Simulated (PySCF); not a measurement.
Electron correlation in Po⁺ (polonium, charge +1)

[Xe] 4f14 5d10 6s1 6p3 7s1, high-spin 6S determinant (an excited configuration). Computed with PySCF 2.14 in aug-cc-pwCVTZ-DK3 with one added diffuse shell each of s, d, f type (12s10p9d6f1g, 138 functions), with scalar relativity by spin-free X2C-1e. Frozen: [Kr] 4d10 4f14; 23 electrons correlated.

MP2 pair energies summed by pair of shells (mhartree):

```json
{"pair": "5d-5d", "energy": "-284.78", "share (%)": "45.7"}
{"pair": "5p-5d", "energy": "-110.54", "share (%)": "17.7"}
{"pair": "5d-6p", "energy": "-82.30", "share (%)": "13.2"}
{"pair": "5p-5p", "energy": "-31.33", "share (%)": "5.0"}
{"pair": "5d-6s", "energy": "-25.93", "share (%)": "4.2"}
{"pair": "5s-5d", "energy": "-21.02", "share (%)": "3.4"}
{"pair": "5s-5p", "energy": "-14.76", "share (%)": "2.4"}
{"pair": "6p-6p", "energy": "-11.58", "share (%)": "1.9"}
{"pair": "6p-7s", "energy": "-9.32", "share (%)": "1.5"}
{"pair": "5p-6p", "energy": "-8.94", "share (%)": "1.4"}
{"pair": "5d-7s", "energy": "-8.55", "share (%)": "1.4"}
{"pair": "5p-6s", "energy": "-5.35", "share (%)": "0.9"}
{"pair": "6s-6p", "energy": "-2.96", "share (%)": "0.5"}
{"pair": "5s-5s", "energy": "-2.70", "share (%)": "0.4"}
{"pair": "5s-6p", "energy": "-1.08", "share (%)": "0.2"}
{"pair": "5p-7s", "energy": "-0.87", "share (%)": "0.1"}
{"pair": "5s-6s", "energy": "-0.63", "share (%)": "0.1"}
{"pair": "6s-7s", "energy": "-0.35", "share (%)": "0.1"}
{"pair": "5s-7s", "energy": "-0.09", "share (%)": "0.0"}
```

Total MP2 correlation energy: -623.09 mhartree.

Same-spin part -239.25 and opposite-spin part -383.84 mhartree; SCS-MP2 scales them by 1/3 and 6/5 to -540.36 mhartree.

Spin-orbit coupling is strong in this species, so the high-spin LS determinant is a model state.
